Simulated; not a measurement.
The numbers below are computed, except where a source is named.
All-electron atom: Lr I in [Rn] 5f14 7s2 7p1.

Level of theory: scalar-relativistic Kohn-Sham, LDA (Slater exchange, VWN5 correlation), spin-polarised, spherical densities, finite nucleus; open shells are filled with parallel spins first (spin-orbit coupling, left out, can overturn this in heavy ions); Fermi nuclear charge, rms radius 5.95 fm (estimated from 0.836 A^(1/3) + 0.57 fm); hard spherical wall at 5 bohr (a radial shooting solver on a logarithmic mesh with Libxc functionals).

Energy parts (eV):
total: -1019715.13
kinetic: 1267112.55
electron-nucleus: -2644980.28
Hartree: 373516.13
exchange-correlation: -15363.54

Orbitals (lengths in bohr, moments of r in powers of bohr; <r^-3> diverges for s and p1/2; r(max) is where P^2 peaks; r(90%) holds 90 % of the orbital's charge):
[
 {"orbital": "1s up", "occ.": "1", "eigenvalue (eV)": "-153635.1", "r(90%)": "0.0215", "r(max)": "0.006499", "<1/r>": "152.9", "<r^-3>": "-"},
 {"orbital": "1s down", "occ.": "1", "eigenvalue (eV)": "-153635.1", "r(90%)": "0.0215", "r(max)": "0.006499", "<1/r>": "152.9", "<r^-3>": "-"},
 {"orbital": "2s up", "occ.": "1", "eigenvalue (eV)": "-30060.61", "r(90%)": "0.0754", "r(max)": "0.04018", "<1/r>": "36.12", "<r^-3>": "-"},
 {"orbital": "2s down", "occ.": "1", "eigenvalue (eV)": "-30060.61", "r(90%)": "0.0754", "r(max)": "0.04018", "<1/r>": "36.12", "<r^-3>": "-"},
 {"orbital": "2p up", "occ.": "3", "eigenvalue (eV)": "-23822.62", "r(90%)": "0.0761", "r(max)": "0.03567", "<1/r>": "27.98", "<r^-3>": "78050"},
 {"orbital": "2p down", "occ.": "3", "eigenvalue (eV)": "-23822.61", "r(90%)": "0.0761", "r(max)": "0.03567", "<1/r>": "27.98", "<r^-3>": "78050"},
 {"orbital": "3s up", "occ.": "1", "eigenvalue (eV)": "-7850.972", "r(90%)": "0.183", "r(max)": "0.1148", "<1/r>": "13.13", "<r^-3>": "-"},
 {"orbital": "3s down", "occ.": "1", "eigenvalue (eV)": "-7850.966", "r(90%)": "0.183", "r(max)": "0.1148", "<1/r>": "13.13", "<r^-3>": "-"},
 {"orbital": "3p up", "occ.": "3", "eigenvalue (eV)": "-6162.129", "r(90%)": "0.196", "r(max)": "0.1206", "<1/r>": "10.89", "<r^-3>": "19810"},
 {"orbital": "3p down", "occ.": "3", "eigenvalue (eV)": "-6162.122", "r(90%)": "0.196", "r(max)": "0.1206", "<1/r>": "10.89", "<r^-3>": "19810"},
 {"orbital": "3d up", "occ.": "5", "eigenvalue (eV)": "-4945.218", "r(90%)": "0.186", "r(max)": "0.09920", "<1/r>": "9.951", "<r^-3>": "1955"},
 {"orbital": "3d down", "occ.": "5", "eigenvalue (eV)": "-4945.212", "r(90%)": "0.186", "r(max)": "0.09920", "<1/r>": "9.951", "<r^-3>": "1955"},
 {"orbital": "4s up", "occ.": "1", "eigenvalue (eV)": "-2123.131", "r(90%)": "0.380", "r(max)": "0.2544", "<1/r>": "5.760", "<r^-3>": "-"},
 {"orbital": "4s down", "occ.": "1", "eigenvalue (eV)": "-2123.121", "r(90%)": "0.380", "r(max)": "0.2544", "<1/r>": "5.760", "<r^-3>": "-"},
 {"orbital": "4p up", "occ.": "3", "eigenvalue (eV)": "-1574.182", "r(90%)": "0.421", "r(max)": "0.2779", "<1/r>": "4.886", "<r^-3>": "5524"},
 {"orbital": "4p down", "occ.": "3", "eigenvalue (eV)": "-1574.172", "r(90%)": "0.421", "r(max)": "0.2779", "<1/r>": "4.886", "<r^-3>": "5524"},
 {"orbital": "4d up", "occ.": "5", "eigenvalue (eV)": "-1110.710", "r(90%)": "0.444", "r(max)": "0.2803", "<1/r>": "4.400", "<r^-3>": "507.5"},
 {"orbital": "4d down", "occ.": "5", "eigenvalue (eV)": "-1110.699", "r(90%)": "0.444", "r(max)": "0.2803", "<1/r>": "4.400", "<r^-3>": "507.5"},
 {"orbital": "4f up", "occ.": "7", "eigenvalue (eV)": "-650.7880", "r(90%)": "0.443", "r(max)": "0.2383", "<1/r>": "4.059", "<r^-3>": "117.9"},
 {"orbital": "4f down", "occ.": "7", "eigenvalue (eV)": "-650.7778", "r(90%)": "0.443", "r(max)": "0.2383", "<1/r>": "4.059", "<r^-3>": "117.9"},
 {"orbital": "5s up", "occ.": "1", "eigenvalue (eV)": "-495.2631", "r(90%)": "0.753", "r(max)": "0.5139", "<1/r>": "2.691", "<r^-3>": "-"},
 {"orbital": "5s down", "occ.": "1", "eigenvalue (eV)": "-495.2453", "r(90%)": "0.753", "r(max)": "0.5139", "<1/r>": "2.691", "<r^-3>": "-"},
 {"orbital": "5p up", "occ.": "3", "eigenvalue (eV)": "-316.8487", "r(90%)": "0.866", "r(max)": "0.5786", "<1/r>": "2.263", "<r^-3>": "1472"},
 {"orbital": "5p down", "occ.": "3", "eigenvalue (eV)": "-316.8308", "r(90%)": "0.866", "r(max)": "0.5786", "<1/r>": "2.263", "<r^-3>": "1472"},
 {"orbital": "5d up", "occ.": "5", "eigenvalue (eV)": "-155.5762", "r(90%)": "1.02", "r(max)": "0.6429", "<1/r>": "1.905", "<r^-3>": "114.4"},
 {"orbital": "5d down", "occ.": "5", "eigenvalue (eV)": "-155.5511", "r(90%)": "1.02", "r(max)": "0.6429", "<1/r>": "1.905", "<r^-3>": "114.4"},
 {"orbital": "5f up", "occ.": "7", "eigenvalue (eV)": "-9.5073", "r(90%)": "1.59", "r(max)": "0.7633", "<1/r>": "1.342", "<r^-3>": "14.69"},
 {"orbital": "5f down", "occ.": "7", "eigenvalue (eV)": "-9.4496", "r(90%)": "1.58", "r(max)": "0.7632", "<1/r>": "1.344", "<r^-3>": "14.72"},
 {"orbital": "6s up", "occ.": "1", "eigenvalue (eV)": "-68.5627", "r(90%)": "1.67", "r(max)": "1.071", "<1/r>": "1.137", "<r^-3>": "-"},
 {"orbital": "6s down", "occ.": "1", "eigenvalue (eV)": "-68.4856", "r(90%)": "1.67", "r(max)": "1.070", "<1/r>": "1.137", "<r^-3>": "-"},
 {"orbital": "6p up", "occ.": "3", "eigenvalue (eV)": "-27.8582", "r(90%)": "2.21", "r(max)": "1.317", "<1/r>": "0.8549", "<r^-3>": "215.6"},
 {"orbital": "6p down", "occ.": "3", "eigenvalue (eV)": "-27.7478", "r(90%)": "2.20", "r(max)": "1.317", "<1/r>": "0.8563", "<r^-3>": "216.2"},
 {"orbital": "6d up", "occ.": "0", "eigenvalue (eV)": "1.4254", "r(90%)": "3.52", "r(max)": "2.047", "<1/r>": "0.5115", "<r^-3>": "6.366"},
 {"orbital": "6d down", "occ.": "0", "eigenvalue (eV)": "1.8227", "r(90%)": "3.49", "r(max)": "2.017", "<1/r>": "0.5179", "<r^-3>": "6.608"},
 {"orbital": "6f up", "occ.": "0", "eigenvalue (eV)": "17.3622", "r(90%)": "4.11", "r(max)": "3.342", "<1/r>": "0.3767", "<r^-3>": "1.069"},
 {"orbital": "6f down", "occ.": "0", "eigenvalue (eV)": "18.0703", "r(90%)": "4.11", "r(max)": "3.334", "<1/r>": "0.3778", "<r^-3>": "1.077"},
 {"orbital": "7s up", "occ.": "1", "eigenvalue (eV)": "-2.0202", "r(90%)": "3.80", "r(max)": "2.733", "<1/r>": "0.4357", "<r^-3>": "-"},
 {"orbital": "7s down", "occ.": "1", "eigenvalue (eV)": "-1.4262", "r(90%)": "3.79", "r(max)": "2.709", "<1/r>": "0.4393", "<r^-3>": "-"},
 {"orbital": "7p up", "occ.": "1", "eigenvalue (eV)": "6.5571", "r(90%)": "4.06", "r(max)": "3.260", "<1/r>": "0.4073", "<r^-3>": "52.25"},
 {"orbital": "7p down", "occ.": "0", "eigenvalue (eV)": "7.2615", "r(90%)": "4.06", "r(max)": "3.251", "<1/r>": "0.4079", "<r^-3>": "52.45"}
]

The highest occupied level is 7p up at 6.557 eV. The configuration is held as typed, so some empty levels lie below it. The density falls to 0.001 e/bohr^3 at r = 4.43 bohr. The electron density at the nucleus is 1.773e+07 e/bohr^3 (large components only). Summed over all electrons, <r^2> = 75.02 bohr^2, which gives a Langevin (diamagnetic) susceptibility term of -59.4 x 10^-6 cm^3/mol. The pressure on the wall is 36.4 GPa. The spin density at the nucleus is -19.43 e/bohr^3 (1s -0.81, 2s 0.24, 3s 0.25, 4s -0.03, 5s 0.23, 6s -1.80, 7s -17.52).

Run time: the run behind this needed 0.32 s of wall time on one thread (processor not recorded).
